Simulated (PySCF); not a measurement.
A table of computed molecular properties with gaps.

```csv
no.,species (SMILES),atoms,electrons,dipole moment (D),HOMO energy (eV),LUMO energy (eV),smallest rotational constant (GHz)
1,C=CN1CCCC1,18,54,2.17,?,1.21,1.547
2,N#C[C@H]1C=CSCC1,15,66,3.41,-6.56,?,1.206
3,CC[C@@H](C[SiH3])[SiH2]C[SiH3],26,90,1.52,-7.88,?,0.435
4,CCCC[SiH2][Si@@H](C)[SiH3],26,90,0.38,-7.73,-0.41,?
5,CC[Si@@H]([SiH3])[SiH2]C(C)C,26,90,0.30,-7.70,?,0.502
```

Levels: PBE0/pcSseg-1 for dipole moment, HOMO energy and LUMO energy; GFN2-xTB for smallest rotational constant. Geometries: GFN2-xTB. Each SMILES stands for a single optimised conformer of the isolated species, non-relativistic unless stated. Electronic properties by PySCF.

Dipoles, sizes and rotational constants follow the conformer. The torsions of the flexible species, by atom-mapped SMILES:
- `[CH3:1][CH2:2][C@@H:3]([CH2:4][SiH3:5])[SiH2:6][CH2:7][SiH3:8]`: C1–C2–C3–C4 170°, C2–C3–C4–Si5 56°, C2–C3–Si6–C7 99°, C3–Si6–C7–Si8 -174°
- `[CH3:1][CH2:2][CH2:3][CH2:4][SiH2:5][Si@@H:6]([CH3:7])[SiH3:8]`: C1–C2–C3–C4 179°, C2–C3–C4–Si5 179°, C3–C4–Si5–Si6 176°, C4–Si5–Si6–C7 178°
- `[CH3:1][CH2:2][Si@@H:3]([SiH3:4])[SiH2:5][CH:6]([CH3:7])[CH3:8]`: C1–C2–Si3–Si4 177°, C2–Si3–Si5–C6 -157°, Si3–Si5–C6–C7 -60°

The conformers of `C=CN1CCCC1` and `N#C[C@H]1C=CSCC1` aren't listed.

Task: What is the HOMO energy in row 1?

Result: -5.27 eV.

Task: What is the LUMO energy in row 2?

Result: -0.40 eV.

Task: What is the LUMO energy in row 3?

Result: 0.50 eV.

Task: Row 4: the smallest rotational constant?

Result: 0.338 GHz.

Task: Row 5: the LUMO energy?

Result: -0.49 eV.

Task: In the completed table, which rows hold the lowest and the highest smallest rotational constant, and what is the mean?

Result: Row 4 the lowest (0.338 GHz), row 1 the highest (1.547 GHz); the mean over the 5 rows is 0.806 GHz.

Task: In the completed table, which rows hold the lowest and the highest dipole moment, and what is the mean?

Result: Row 5 the lowest (0.30 D), row 2 the highest (3.41 D); the mean over the 5 rows is 1.56 D.

Task: What is the HOMO–LUMO gap, row by row?

Result: row 1: 6.48, row 2: 6.16, row 3: 8.38, row 4: 7.32, row 5: 7.21 eV.

Cost: 5 timed runs behind this (PBE0/pcSseg-1 NMR shielding; inputs of 15 to 26 atoms) took 24 s to 4.2 min of wall time each (median 55 s), on one thread of various Arm Neoverse and Intel Xeon processors (where recorded). Some hosts were shared with other jobs.
